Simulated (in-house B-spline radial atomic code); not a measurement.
Ionisation energies along the 19-electron series, configuration [Ar] 3d1, as differences of self-consistent energies. Dirac energy differences include first-order Breit, QED and recoil terms. NIST's values go from ground level to ground level; the uncertainty of those that are theory runs from under 0.1 % in few-electron ions to several per cent in heavy many-electron ones. Computed with a B-spline radial code for spherical atoms: Dirac-Hartree-Fock, average of the configuration, finite nuclei.

For ions that NIST doesn't list, the configuration is carried over from the isoelectronic series.

```json
{"ion": "Lr84+", "configuration after": "[Ne] 3s2 3p6", "ionisation energy (eV)": "11908.0", "IE/(q+1)² (eV)": "1.6482", "Breit and QED recoil part (eV)": "-10.388", "tabulated value (eV)": "12120", "tabulated kind": "tabulated theory", "computed minus tabulated (eV)": "-212"}
{"ion": "Rf85+", "configuration after": "[Ne] 3s2 3p6", "ionisation energy (eV)": "12185.1", "IE/(q+1)² (eV)": "1.6475", "Breit and QED recoil part (eV)": "-10.767", "tabulated value (eV)": "12410", "tabulated kind": "tabulated theory", "computed minus tabulated (eV)": "-225"}
{"ion": "Db86+", "configuration after": "[Ne] 3s2 3p6", "ionisation energy (eV)": "?", "IE/(q+1)² (eV)": "?", "Breit and QED recoil part (eV)": "?", "tabulated value (eV)": "?", "tabulated kind": "tabulated theory", "computed minus tabulated (eV)": "?"}
{"ion": "Sg87+", "configuration after": "[Ne] 3s2 3p6", "ionisation energy (eV)": "12749.3", "IE/(q+1)² (eV)": "1.6463", "Breit and QED recoil part (eV)": "-11.554", "tabulated value (eV)": "12990", "tabulated kind": "tabulated theory", "computed minus tabulated (eV)": "-241"}
{"ion": "Bh88+", "configuration after": "[Ne] 3s2 3p6", "ionisation energy (eV)": "13036.4", "IE/(q+1)² (eV)": "1.6458", "Breit and QED recoil part (eV)": "-11.962", "tabulated value (eV)": "13300", "tabulated kind": "tabulated theory", "computed minus tabulated (eV)": "-264"}
{"ion": "Hs89+", "configuration after": "[Ne] 3s2 3p6", "ionisation energy (eV)": "13326.9", "IE/(q+1)² (eV)": "1.6453", "Breit and QED recoil part (eV)": "-12.38", "tabulated value (eV)": "13600", "tabulated kind": "tabulated theory", "computed minus tabulated (eV)": "-273"}
{"ion": "Mt90+", "configuration after": "[Ne] 3s2 3p6", "ionisation energy (eV)": "13620.7", "IE/(q+1)² (eV)": "1.6448", "Breit and QED recoil part (eV)": "-12.808", "tabulated value (eV)": "13900", "tabulated kind": "tabulated theory", "computed minus tabulated (eV)": "-279"}
{"ion": "Ds91+", "configuration after": "[Ne] 3s2 3p6", "ionisation energy (eV)": "13917.9", "IE/(q+1)² (eV)": "1.6444", "Breit and QED recoil part (eV)": "-13.246", "tabulated value (eV)": "14200", "tabulated kind": "tabulated theory", "computed minus tabulated (eV)": "-282"}
{"ion": "Rg92+", "configuration after": "[Ne] 3s2 3p6", "ionisation energy (eV)": "14218.5", "IE/(q+1)² (eV)": "1.644", "Breit and QED recoil part (eV)": "-13.693", "tabulated value (eV)": "-", "tabulated kind": "-", "computed minus tabulated (eV)": "-"}
{"ion": "Cn93+", "configuration after": "[Ne] 3s2 3p6", "ionisation energy (eV)": "?", "IE/(q+1)² (eV)": "?", "Breit and QED recoil part (eV)": "?", "tabulated value (eV)": "-", "tabulated kind": "-", "computed minus tabulated (eV)": "-"}
{"ion": "Fl95+", "configuration after": "[Ne] 3s2 3p6", "ionisation energy (eV)": "15140.8", "IE/(q+1)² (eV)": "1.6429", "Breit and QED recoil part (eV)": "-15.09", "tabulated value (eV)": "-", "tabulated kind": "-", "computed minus tabulated (eV)": "-"}
{"ion": "Mc96+", "configuration after": "[Ne] 3s2 3p6", "ionisation energy (eV)": "15455.0", "IE/(q+1)² (eV)": "1.6426", "Breit and QED recoil part (eV)": "-15.573", "tabulated value (eV)": "-", "tabulated kind": "-", "computed minus tabulated (eV)": "-"}
{"ion": "Lv97+", "configuration after": "[Ne] 3s2 3p6", "ionisation energy (eV)": "?", "IE/(q+1)² (eV)": "?", "Breit and QED recoil part (eV)": "?", "tabulated value (eV)": "-", "tabulated kind": "-", "computed minus tabulated (eV)": "-"}
{"ion": "Ts98+", "configuration after": "[Ne] 3s2 3p6", "ionisation energy (eV)": "16093.7", "IE/(q+1)² (eV)": "1.6421", "Breit and QED recoil part (eV)": "-16.566", "tabulated value (eV)": "-", "tabulated kind": "-", "computed minus tabulated (eV)": "-"}
{"ion": "Og99+", "configuration after": "[Ne] 3s2 3p6", "ionisation energy (eV)": "16418.3", "IE/(q+1)² (eV)": "1.6418", "Breit and QED recoil part (eV)": "-17.076", "tabulated value (eV)": "-", "tabulated kind": "-", "computed minus tabulated (eV)": "-"}
```

(1) Fill in the row of Db86+.

(2) Fill in the row of Cn93+.

(3) Fill in the row of Lv97+.

Where a p, d or f electron is removed, the computed value is a mean over both j, so it misses the tabulated one by a part of the spin-orbit splitting; averaging over terms and missing correlation add to the gap, relatively most at low charge.

## Answers

(1) ionisation energy (eV): 12465.5; IE/(q+1)² (eV): 1.6469; Breit and QED recoil part (eV): -11.156; tabulated value (eV): 12700; computed minus tabulated (eV): -235.

(2) ionisation energy (eV): 14522.6; IE/(q+1)² (eV): 1.6436; Breit and QED recoil part (eV): -14.15.

(3) ionisation energy (eV): 15772.7; IE/(q+1)² (eV): 1.6423; Breit and QED recoil part (eV): -16.066.

Cost: 30 timed runs behind this needed 0.31 to 0.88 s of wall time each (median 0.43 s), on one thread (processor not recorded).
